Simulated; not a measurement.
All-electron atom: Fr II in [Xe] 4f14 5d9.75 6s2 6p6 7s0.25 (fractional occupations, a model configuration). Method: Dirac Kohn-Sham, PBEsol, spin-unpolarised, spherical densities, finite nucleus; open shells fill j = l - 1/2 first; Fermi nuclear charge, rms radius 5.6951 fm; computed with a radial shooting solver on a logarithmic mesh with Libxc functionals.

Normalised radial functions P(r) = r R(r) (large component), r in bohr:

```
   r/bohr * 5p3/2, o 7s1/2 (the largest magnitude, 1.18, reaches the edge; | marks zero, & curves that meet)
0.0005778                             &
0.0007957                             &
 0.001105                             &
 0.001521                             *o
 0.002095                             *o
 0.002885                             *o
 0.004005                             |&
 0.005515                             |&
 0.007595                             |o*
  0.01054                             |o *
  0.01452                             o    *
  0.01999                             o     *
  0.02754                            o|       *
  0.03822                            o|       *
  0.05264                            o|    *
  0.07249                           * o
   0.1006                   *         | o
   0.1386                  *          | o
   0.1908                            o*
   0.2628                          o  |             *
   0.3648                            o|            *
   0.5024                     *       |  o
   0.6919  *                          |  o
   0.9605   *                       o |
    1.323                *      o     |
    1.822                         *o  |
    2.509                             *    o
    3.482                             *           o
    4.796                             *           o
    6.604                             *      o
    9.168                             * o
    12.63                             &
```

5p3/2: eigenvalue -141.61 eV, 3 radial nodes at r = 0.0669, 0.190, 0.454 bohr, <r> = 0.871 bohr, 90 % of the charge inside 1.25 bohr. 7s1/2: eigenvalue -6.333 eV, 6 radial nodes at r = 0.0170, 0.0691, 0.177, 0.393, 0.859, 2.08 bohr, <r> = 4.63 bohr, 90 % of the charge inside 6.71 bohr.

Time and hardware: the calculation behind this took 0.23 s of wall time on one thread (processor not recorded).
